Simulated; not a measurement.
Lr4+, configuration [Rn] 5f13. Calculated with a radial shooting solver on a logarithmic mesh with Libxc functionals: Dirac Kohn-Sham, BLYP, spin-unpolarised, spherical densities, finite nucleus; open shells fill j = l - 1/2 first; Fermi nuclear charge, rms radius 5.95 fm (estimated from 0.836 A^(1/3) + 0.57 fm).

Spin-orbit splittings of the eigenvalues, e(l+1/2) - e(l-1/2), with zeta = 2 splitting/(2l+1) and mean radii in bohr:

shell  occ.  splitting (eV)  zeta (eV)  <r> j=l-1/2  <r> j=l+1/2
2p        6            6832       4554      0.03732      0.04918
3p        6            1620       1080       0.1149       0.1361
3d       10           303.6      121.4       0.1165       0.1225
4p        6           445.5      297.0       0.2620       0.3018
4d       10           77.62      31.05       0.2947       0.3059
4f       14           21.94      6.269       0.2873       0.2926
5p        6           118.6      79.08       0.5496       0.6323
5d       10           17.41      6.966       0.6853       0.7129
5f       13           2.796     0.7988       0.9418       0.9688
6p        6           19.94      13.29        1.272        1.514

Run time: the calculation behind this took 0.27 s of wall time on one thread (processor not recorded).
